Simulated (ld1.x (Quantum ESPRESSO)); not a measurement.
# u(r) = r·R(r): atom against pseudo-atom (actinium (Ac))

Columns: radius, all-electron u(r) and pseudo u(r) of the 5f shell (level -12.13 eV) of actinium in the configuration [Xe] 4f14 5d10 5f0 6s2 6p6 6d1 7s0 7p0; PBE, scalar-relativistic, TM scheme, ld1.x (Quantum ESPRESSO) 7.5.

```json
{"r (bohr)": "0.165", "all-electron": "0.2625", "pseudo": "-0.0047"}
{"r (bohr)": "0.330", "all-electron": "0.2842", "pseudo": "-0.0619"}
{"r (bohr)": "0.495", "all-electron": "-0.0470", "pseudo": "-0.2225"}
{"r (bohr)": "0.660", "all-electron": "-0.3750", "pseudo": "-0.4409"}
{"r (bohr)": "0.825", "all-electron": "-0.5955", "pseudo": "-0.6208"}
{"r (bohr)": "0.990", "all-electron": "-0.7137", "pseudo": "-0.7216"}
{"r (bohr)": "1.155", "all-electron": "-0.7608", "pseudo": "-0.7616"}
{"r (bohr)": "1.320", "all-electron": "-0.7641", "pseudo": "-0.7641"}
{"r (bohr)": "1.485", "all-electron": "-0.7424", "pseudo": "-0.7424"}
{"r (bohr)": "1.650", "all-electron": "-0.7065", "pseudo": "-0.7065"}
{"r (bohr)": "1.815", "all-electron": "-0.6631", "pseudo": "-0.6631"}
{"r (bohr)": "1.980", "all-electron": "-0.6164", "pseudo": "-0.6164"}
{"r (bohr)": "2.145", "all-electron": "-0.5688", "pseudo": "-0.5688"}
{"r (bohr)": "2.310", "all-electron": "-0.5222", "pseudo": "-0.5222"}
{"r (bohr)": "2.475", "all-electron": "-0.4775", "pseudo": "-0.4775"}
{"r (bohr)": "2.640", "all-electron": "-0.4353", "pseudo": "-0.4353"}
{"r (bohr)": "2.805", "all-electron": "-0.3959", "pseudo": "-0.3959"}
{"r (bohr)": "2.970", "all-electron": "-0.3595", "pseudo": "-0.3595"}
{"r (bohr)": "3.135", "all-electron": "-0.3260", "pseudo": "-0.3260"}
{"r (bohr)": "3.300", "all-electron": "-0.2953", "pseudo": "-0.2953"}
{"r (bohr)": "3.465", "all-electron": "-0.2673", "pseudo": "-0.2673"}
{"r (bohr)": "3.630", "all-electron": "-0.2417", "pseudo": "-0.2417"}
{"r (bohr)": "3.795", "all-electron": "-0.2184", "pseudo": "-0.2184"}
{"r (bohr)": "3.960", "all-electron": "-0.1971", "pseudo": "-0.1971"}
{"r (bohr)": "4.125", "all-electron": "-0.1778", "pseudo": "-0.1778"}
{"r (bohr)": "4.290", "all-electron": "-0.1602", "pseudo": "-0.1602"}
```

Problem. How many radial nodes do the two functions have?

Solution. The all-electron 5f function has n − l − 1 = 1; the pseudo-wave has 0, since the states of the same l below it are removed with the core.

Problem. At about which radius was the pseudo-wave matched?

Solution. 1.35 bohr, where the columns begin to agree (steps of 0.17 bohr).

Problem. Is the pseudo-wave norm-conserving?

Solution. Yes: the TM scheme keeps the norm inside the radius equal to the all-electron one, which fixes the energy derivative of the logarithmic derivative at the level.

Time and hardware: the calculation behind this needed 8.1 s of wall time on one thread (processor not recorded).
